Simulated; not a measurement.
Ionisation ladder of germanium, from Ge to Ge5+. Each ion is in the ground configuration listed by NIST, and IE = E(next ion) - E(this ion). All-electron calculation, scalar-relativistic Kohn-Sham, PBE, spin-polarised, spherical densities, point nucleus; open shells are filled with parallel spins first. Program: a radial shooting solver on a logarithmic mesh with Libxc functionals.

species      configuration  IE, Delta-SCF (eV)  -e(HOMO) (eV)     HOMO  IE, NIST (eV)       kind  error (eV)
Ge       [Ar] 3d10 4s2 4p2               7.944          4.415    4p up          7.899       exp.      +0.044
Ge+      [Ar] 3d10 4s2 4p1              15.687         11.671    4p up         15.935       exp.      -0.248
Ge2+         [Ar] 3d10 4s2              34.415         29.250       4s         34.058       exp.      +0.357
Ge3+         [Ar] 3d10 4s1              46.719         41.167    4s up         45.716       exp.      +1.004
Ge4+             [Ar] 3d10              90.626         78.036       3d          90.50       exp.      +0.126
Ge5+              [Ar] 3d9              117.24         103.60  3d down          115.9  semi-emp.        +1.3

Reference values: NIST Atomic Spectra Database (exp. = measured, semi-emp. = semi-empirical, theory = theoretical value adopted there). The ionisation energy per charge of the ion left behind rises most, in proportion, at Ge4+ ([Ar] 3d10), from 11.680 to 18.125 eV. Against the entries that are not theoretical the mean signed error is +0.6 % and the largest +2.2 %. Open shells are spherical and high-spin; term and fine-structure splittings are not resolved.

Timing: 7 timed runs behind this took 0.14 to 2.7 s of wall time each (median 0.15 s), on one thread (processor not recorded).
